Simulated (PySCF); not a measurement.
Isomers of C5H10O2SSi, mass 162.017 u with the commonest isotopes. The calculation used PBE0/pcSseg-1 in PySCF (dipole) on a GFN2-xTB geometry, gas phase. One conformer each, none proved a minimum here; rigid rotors.

Problem. Order these by out-of-plane moment Σ m c² = (Ia + Ib − Ic)/2, smallest first.
A. `[CH3:1][CH2:2][Si:3]1([O:4][CH:5]=[O:6])[CH2:7][S:8][CH2:9]1` with C1–C2–Si3–O4 48°, C2–Si3–O4–C5 45°, Si3–O4–C5–O6 2°, C2–Si3–C7–S8 109°, Si3–C7–S8–C9 10°, C7–S8–C9–Si3 -10°, C2–Si3–C9–S8 -108°
B. `[CH3:1][C:2](=[S:3])[SiH:4]1[O:5][CH2:6][CH2:7][CH2:8][O:9]1` with C1–C2–Si4–O5 55°, C2–Si4–O5–C6 -147°, Si4–O5–C6–C7 47°, O5–C6–C7–C8 -61°, C6–C7–C8–O9 61°
C. `[O:1]=[S@@:2]1[CH:3]=[CH:4][CH2:5][CH2:6][C@H:7]1[O:8][SiH3:9]` with C6–C7–O8–Si9 160°, O1–S2–C3–C4 -134°, C3–C4–C5–C6 -7°, C4–C5–C6–C7 46°, C5–C6–C7–O8 165°
D. `[CH2:1]=[C:2]1[Si@@H:3]([OH:4])[C@H:5]([CH3:6])[CH2:7][S@:8]1=[O:9]` with C2–Si3–O4–H 49°, C1–C2–Si3–O4 99°, C2–Si3–C5–C6 121°, Si3–C5–C7–S8 -33°, C5–C7–S8–O9 -48°
E. `[CH3:1][CH2:2][S:3][C@@H:4]1[CH2:5][Si@H:6]1[C:7](=[O:8])[OH:9]` with C1–C2–S3–C4 69°, C2–S3–C4–C5 145°, C5–Si6–C7–O8 -151°, Si6–C7–O9–H -179°

Solution. C (23.10 u·Å²), A (77.14 u·Å²), E (78.33 u·Å²), B (89.59 u·Å²), D (136.72 u·Å²).

Problem. Order these by rotational constant C, largest first.
A. `[CH2:1]=[C:2]1[Si@@H:3]([OH:4])[C@H:5]([CH3:6])[CH2:7][S@:8]1=[O:9]` with C2–Si3–O4–H 49°, C1–C2–Si3–O4 99°, C2–Si3–C5–C6 121°, Si3–C5–C7–S8 -33°, C5–C7–S8–O9 -48°
B. `[CH3:1][CH2:2][S:3][C@@H:4]1[CH2:5][Si@H:6]1[C:7](=[O:8])[OH:9]` with C1–C2–S3–C4 69°, C2–S3–C4–C5 145°, C5–Si6–C7–O8 -151°, Si6–C7–O9–H -179°
C. `[CH3:1][C:2](=[S:3])[SiH:4]1[O:5][CH2:6][CH2:7][CH2:8][O:9]1` with C1–C2–Si4–O5 55°, C2–Si4–O5–C6 -147°, Si4–O5–C6–C7 47°, O5–C6–C7–C8 -61°, C6–C7–C8–O9 61°
D. `[O:1]=[S@@:2]1[CH:3]=[CH:4][CH2:5][CH2:6][C@H:7]1[O:8][SiH3:9]` with C6–C7–O8–Si9 160°, O1–S2–C3–C4 -134°, C3–C4–C5–C6 -7°, C4–C5–C6–C7 46°, C5–C6–C7–O8 165°

Solution. A (978.8 MHz), D (690.8 MHz), C (673.2 MHz), B (561.9 MHz).

Problem. Order these by rotational constant A, largest first.
A. `[CH2:1]=[C:2]1[Si@@H:3]([OH:4])[C@H:5]([CH3:6])[CH2:7][S@:8]1=[O:9]` with C2–Si3–O4–H 49°, C1–C2–Si3–O4 99°, C2–Si3–C5–C6 121°, Si3–C5–C7–S8 -33°, C5–C7–S8–O9 -48°
B. `[CH3:1][CH2:2][Si:3]1([O:4][CH:5]=[O:6])[CH2:7][S:8][CH2:9]1` with C1–C2–Si3–O4 48°, C2–Si3–O4–C5 45°, Si3–O4–C5–O6 2°, C2–Si3–C7–S8 109°, Si3–C7–S8–C9 10°, C7–S8–C9–Si3 -10°, C2–Si3–C9–S8 -108°
C. `[O:1]=[S@@:2]1[CH:3]=[CH:4][CH2:5][CH2:6][C@H:7]1[O:8][SiH3:9]` with C6–C7–O8–Si9 160°, O1–S2–C3–C4 -134°, C3–C4–C5–C6 -7°, C4–C5–C6–C7 46°, C5–C6–C7–O8 165°
D. `[CH3:1][C:2](=[S:3])[SiH:4]1[O:5][CH2:6][CH2:7][CH2:8][O:9]1` with C1–C2–Si4–O5 55°, C2–Si4–O5–C6 -147°, Si4–O5–C6–C7 47°, O5–C6–C7–C8 -61°, C6–C7–C8–O9 61°
E. `[CH3:1][CH2:2][S:3][C@@H:4]1[CH2:5][Si@H:6]1[C:7](=[O:8])[OH:9]` with C1–C2–S3–C4 69°, C2–S3–C4–C5 145°, C5–Si6–C7–O8 -151°, Si6–C7–O9–H -179°

Solution. D (2552 MHz), C (2167 MHz), E (1912 MHz), B (1849 MHz), A (1443 MHz).

```tsv
SMILES	point group	Ia (u·Å²)	Ib (u·Å²)	Ic (u·Å²)	κ	μa (D)	μb (D)	μc (D)
CCS[C@@H]1C[Si@H]1C(=O)O	C1	264.37	791.69	899.39	-0.89	0.06	0.59	1.24
O=[S@@]1C=CCC[C@H]1O[SiH3]	C1	233.17	544.65	731.62	-0.68	3.31	2.37	0.23
CC(=S)[SiH]1OCCCO1	near Cs	198.06	731.81	750.68	-0.98	3.93	0.28	1.38
CC[Si]1(OC=O)CSC1	C1	273.30	621.41	740.43	-0.78	1.16	0.68	1.03
C=C1[Si@@H](O)[C@H](C)C[S@]1=O	C1	350.33	439.46	516.35	-0.26	0.64	1.62	3.17
```

Cost: 5 timed runs behind this (PBE0/pcSseg-1 NMR shielding; inputs of 19 atoms) took 41 s to 1.7 min of wall time each (median 70 s), on one thread of Arm Neoverse N1 or Arm Neoverse V1 (where recorded). Some hosts were shared with other jobs, which can slow a run.
